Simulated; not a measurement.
Values are calculated unless marked as measured or tabulated.
Species: Lr II. Configuration: [Xe] 4f14 5d10 5f14 6s1.75 6p6 7s2 6d0.25 (fractional occupations, a model configuration). Code: a radial shooting solver on a logarithmic mesh with Libxc functionals. Model: scalar-relativistic Kohn-Sham, exchange-only B88, spin-polarised, spherical densities, finite nucleus; open shells are filled with parallel spins first (spin-orbit coupling, left out, can overturn this in heavy ions); Fermi nuclear charge, rms radius 5.95 fm (estimated from 0.836 A^(1/3) + 0.57 fm).

Radial electron density D(r) = 4 pi r^2 rho(r):

| r (bohr) | D(r) (e/bohr) | spin D(r) |
|---|---|---|
| 0.0004884 | 17.42 | 0.00113 |
| 0.0005732 | 21.27 | 0.00137 |
| 0.0006673 | 25.60 | 0.00164 |
| 0.0007831 | 30.99 | 0.00196 |
| 0.000919 | 37.32 | 0.00234 |
| 0.001078 | 44.68 | 0.00277 |
| 0.001255 | 52.70 | 0.00323 |
| 0.001473 | 62.26 | 0.00375 |
| 0.001729 | 72.94 | 0.00430 |
| 0.002029 | 84.61 | 0.00486 |
| 0.002362 | 96.42 | 0.00536 |
| 0.002772 | 109.2 | 0.00582 |
| 0.003253 | 121.9 | 0.00615 |
| 0.003817 | 133.7 | 0.00627 |
| 0.004444 | 143.3 | 0.00613 |
| 0.005215 | 150.8 | 0.00564 |
| 0.00612 | 154.8 | 0.00479 |
| 0.007181 | 155.0 | 0.00359 |
| 0.00836 | 151.6 | 0.00226 |
| 0.009811 | 145.4 | 0.000937 |
| 0.01151 | 138.5 | 0.0000809 |
| 0.01351 | 134.0 | 0.000186 |
| 0.01573 | 134.9 | 0.00156 |
| 0.01846 | 143.6 | 0.00445 |
| 0.02166 | 160.4 | 0.00834 |
| 0.02542 | 181.7 | 0.0120 |
| 0.02959 | 200.0 | 0.0136 |
| 0.03473 | 209.6 | 0.0120 |
| 0.04075 | 204.7 | 0.00744 |
| 0.04782 | 188.1 | 0.00287 |
| 0.05567 | 171.6 | 0.00297 |
| 0.06533 | 166.5 | 0.0106 |
| 0.07667 | 179.2 | 0.0221 |
| 0.08997 | 199.2 | 0.0270 |
| 0.1047 | 206.0 | 0.0177 |
| 0.1229 | 188.1 | 0.000304 |
| 0.1442 | 155.6 | -0.00327 |
| 0.1693 | 135.5 | 0.0192 |
| 0.1971 | 140.5 | 0.0442 |
| 0.2312 | 154.7 | 0.0389 |
| 0.2714 | 149.0 | 0.00751 |
| 0.3185 | 116.5 | 0.00699 |
| 0.3707 | 80.56 | 0.0577 |
| 0.4351 | 59.93 | 0.101 |
| 0.5105 | 57.22 | 0.0647 |
| 0.5991 | 57.13 | -0.00301 |
| 0.6975 | 50.66 | 0.0161 |
| 0.8185 | 39.42 | 0.149 |
| 0.9605 | 29.00 | 0.295 |
| 1.127 | 21.13 | 0.347 |
| 1.312 | 15.20 | 0.306 |
| 1.54 | 9.971 | 0.229 |
| 1.807 | 5.954 | 0.168 |
| 2.121 | 3.367 | 0.130 |
| 2.469 | 2.021 | 0.105 |
| 2.897 | 1.287 | 0.0787 |
| 3.4 | 0.8396 | 0.0522 |
| 3.99 | 0.4976 | 0.0293 |
| 4.645 | 0.2553 | 0.0142 |
| 5.451 | 0.1005 | 0.00545 |
| 6.396 | 0.03014 | 0.00172 |
| 7.506 | 0.006621 | 0.000442 |
| 8.738 | 0.001133 | 0.0000986 |
| 10.25 | 0.0001200 | 0.0000154 |

D(r) has 5 maxima, at r = 0.00668, 0.0356, 0.102, 0.243, 0.558 bohr, and minima at 0.0143, 0.0633, 0.176, 0.487 bohr, inside which lie 1.80, 10.69, 30.31, 63.19 electrons.

Time and hardware: the run behind this took 0.47 s of wall time on one thread (processor not recorded).
